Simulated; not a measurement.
Br IV, 32 electrons, occupied as [Ar] 3d10 4s1.5 4p2 5p0.5 (fractional occupations, a model configuration).

All-electron calculation, Dirac Kohn-Sham, PBEsol, spin-unpolarised, spherical densities, finite nucleus; open shells fill j = l - 1/2 first; Fermi nuclear charge, rms radius 4.1629 fm. Program: a radial shooting solver on a logarithmic mesh with Libxc functionals.

Energy parts (Ry):
| part | energy |
|---|---|
| total | -5203.21779 |
| kinetic | 5335.36905 |
| electron-nucleus | -12473.77769 |
| Hartree | 2113.49340 |
| exchange-correlation | -178.30255 |

Orbitals (lengths in bohr, moments of r in powers of bohr; <r^-3> diverges for s and p1/2; r(90%) holds 90 % of the orbital's charge):
orbital	occ.	eigenvalue (Ry)	<r^-3>	r(90%)
1s1/2	2	-980.9804	-	0.0765
2s1/2	2	-130.3947	-	0.293
2p1/2	2	-117.7727	-	0.266
2p3/2	4	-114.2845	1298	0.272
3s1/2	2	-20.59595	-	0.821
3p1/2	2	-16.20567	-	0.850
3p3/2	4	-15.70217	189.0	0.866
3d3/2	4	-8.07556	24.01	0.961
3d5/2	6	-7.99515	23.22	0.967
4s1/2	1.5	-4.20854	-	2.22
4p1/2	2	-3.17209	-	2.52
4p3/2	0	-3.11513	21.56	2.56
4d3/2	0	-1.68512	1.723	3.64
4d5/2	0	-1.67945	1.678	3.65
5s1/2	0	-1.53221	-	4.93
5p1/2	0.5	-1.24621	-	5.61
5p3/2	0	-1.23316	4.961	5.67

The highest occupied level is 5p1/2 at -16.956 eV. The configuration is held as typed, so some empty levels lie below it. Summed over all electrons, <r^2> = 26.90 bohr^2, which gives a Langevin (diamagnetic) susceptibility term of -21.3 x 10^-6 cm^3/mol. The density falls to 0.001 e/bohr^3 at r = 3.96 bohr.

Run time: the calculation behind this needed 0.15 s (wall time) on one thread of Arm Neoverse N1. The host was shared, so the time is rough.
